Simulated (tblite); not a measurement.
Compound: C2H11GeNSi2.
Numbering: `[CH3:1][N:2]1[SiH2:3][CH:4]([GeH3:5])[SiH2:6]1` (hydrogens: H7, H8, H9 on C1; H10, H11 on Si3; H12 on C4; H13, H14, H15 on Ge5; H16, H17 on Si6)

Computed with GFN2-xTB (tblite), gas phase: L-BFGS steps from a force-field or distance-geometry start until the largest atomic force falls under 0.01 eV/Å.

Step 34: E = -495.1951 eV
```
atom  x, y, z in Å  |  force x, y, z in eV/Å
C1     -2.3714    0.2424    0.5843   -0.070   0.013   0.024
N2     -1.1023    0.3005   -0.0888    0.000   0.023  -0.113
Si3    -0.3705   -0.8187   -1.2083    0.015  -0.051   0.024
C4      1.2443    0.1225   -0.7848   -0.206   0.024  -0.102
Ge5     2.2004   -0.8247    0.6240    0.039   0.001  -0.006
Si6     0.1634    1.4999   -0.0179   -0.032  -0.028   0.055
H7     -2.2765   -0.2737    1.5452    0.013  -0.020   0.038
H8     -2.7569    1.2416    0.7830    0.029   0.080  -0.037
H9     -3.1118   -0.2968   -0.0068    0.042  -0.009  -0.093
H10    -0.4877   -2.2172   -0.7845   -0.044   0.042  -0.041
H11    -0.8165   -0.6260   -2.6024    0.029  -0.078   0.135
H12     1.8796    0.4015   -1.6197    0.054  -0.028   0.047
H13     2.8167   -2.1146    0.1547    0.047   0.004  -0.011
H14     3.3056   -0.0061    1.2344    0.047  -0.012  -0.014
H15     1.2825   -1.1894    1.7527    0.045   0.001  -0.025
H16     0.4624    1.9321    1.3459   -0.028   0.053   0.027
H17    -0.0683    2.6387   -0.9209    0.022  -0.016   0.091
```

Step 35: E = -495.2000 eV
```
atom  x, y, z in Å  |  force x, y, z in eV/Å
C1     -2.3816    0.2506    0.5728   -0.066   0.005   0.036
N2     -1.1041    0.3001   -0.0866   -0.054   0.038  -0.126
Si3    -0.3744   -0.8250   -1.2023    0.029  -0.009   0.049
C4      1.2378    0.1213   -0.7786   -0.177   0.002  -0.088
Ge5     2.2115   -0.8247    0.6196    0.067  -0.032   0.037
Si6     0.1616    1.5001   -0.0082   -0.050  -0.073   0.023
H7     -2.2971   -0.2641    1.5346    0.008  -0.028   0.065
H8     -2.7674    1.2501    0.7664    0.050   0.107  -0.033
H9     -3.1222   -0.2850   -0.0206    0.057  -0.030  -0.122
H10    -0.4867   -2.2195   -0.7611   -0.050   0.055  -0.066
H11    -0.8171   -0.6354   -2.5994    0.033  -0.096   0.165
H12     1.8724    0.3994   -1.6133    0.063  -0.009   0.014
H13     2.8338   -2.1127    0.1362    0.017   0.060   0.016
H14     3.3243    0.0016    1.2188   -0.006  -0.051  -0.035
H15     1.3081   -1.2008    1.7624    0.086   0.019  -0.074
H16     0.4597    1.9146    1.3614   -0.031   0.072   0.015
H17    -0.0659    2.6413   -0.9119    0.027  -0.031   0.123
```

Step 36: E = -495.2059 eV
```
atom  x, y, z in Å  |  force x, y, z in eV/Å
C1     -2.3929    0.2600    0.5599   -0.056   0.006   0.024
N2     -1.1100    0.3035   -0.0911   -0.104   0.051  -0.111
Si3    -0.3791   -0.8327   -1.1956    0.025   0.039   0.082
C4      1.2269    0.1199   -0.7731   -0.057  -0.031  -0.033
Ge5     2.2245   -0.8244    0.6144    0.075  -0.048   0.054
Si6     0.1582    1.5004    0.0032   -0.065  -0.113  -0.003
H7     -2.3150   -0.2541    1.5220   -0.004  -0.024   0.076
H8     -2.7781    1.2608    0.7478    0.065   0.111  -0.021
H9     -3.1324   -0.2725   -0.0371    0.061  -0.047  -0.131
H10    -0.4897   -2.2194   -0.7314   -0.055   0.044  -0.083
H11    -0.8157   -0.6516   -2.5950    0.024  -0.108   0.160
H12     1.8654    0.3962   -1.6048    0.052   0.013  -0.025
H13     2.8536   -2.1093    0.1145   -0.015   0.114   0.043
H14     3.3458    0.0101    1.1999   -0.062  -0.088  -0.055
H15     1.3393   -1.2142    1.7733    0.122   0.036  -0.120
H16     0.4518    1.8928    1.3811   -0.034   0.085  -0.008
H17    -0.0597    2.6466   -0.8979    0.028  -0.038   0.150
```

Question: Estimate the geometry and energy of step 37. (The exact step hangs on the optimiser's Hessian estimate; all steps are aligned on step 36, rigid shifts and turns removed.)

Answer: E = -495.2132 eV, largest force 0.210 eV/Å
```
atom  x, y, z in Å  |  force x, y, z in eV/Å
C1     -2.4074    0.2709    0.5459   -0.010   0.001   0.001
N2     -1.1176    0.3072   -0.0970   -0.189   0.063  -0.053
Si3    -0.3837   -0.8414   -1.1867    0.004   0.075   0.109
C4      1.2144    0.1177   -0.7679    0.127  -0.061   0.050
Ge5     2.2406   -0.8246    0.6086    0.058  -0.042   0.036
Si6     0.1537    1.4988    0.0165   -0.066  -0.132  -0.015
H7     -2.3372   -0.2433    1.5102   -0.026   0.012   0.027
H8     -2.7891    1.2755    0.7258    0.078   0.070  -0.007
H9     -3.1430   -0.2588   -0.0591    0.068  -0.046  -0.102
H10    -0.4948   -2.2190   -0.7012   -0.056   0.012  -0.086
H11    -0.8151   -0.6727   -2.5865    0.008  -0.111   0.122
H12     1.8596    0.3923   -1.5954    0.016   0.032  -0.054
H13     2.8767   -2.1038    0.0913   -0.040   0.148   0.063
H14     3.3698    0.0175    1.1779   -0.105  -0.111  -0.066
H15     1.3774   -1.2287    1.7831    0.142   0.048  -0.147
H16     0.4420    1.8718    1.4029   -0.037   0.086  -0.043
H17    -0.0535    2.6526   -0.8784    0.027  -0.043   0.166
```

The energy changes by -0.0073 eV. The first-order estimate −F·Δx gives -0.0097 eV and the mean of the old and new forces, exact on a quadratic surface, -0.0072 eV. The step makes an angle of 80° with the force vector and moves no atom by more than 0.042 Å.

The cost below is that of the whole relaxation. Time: 2.2 s wall. Hardware: one thread, Intel Xeon at 2.50 GHz (x86_64), shared host with 64 logical CPUs at a one-minute load of 63.
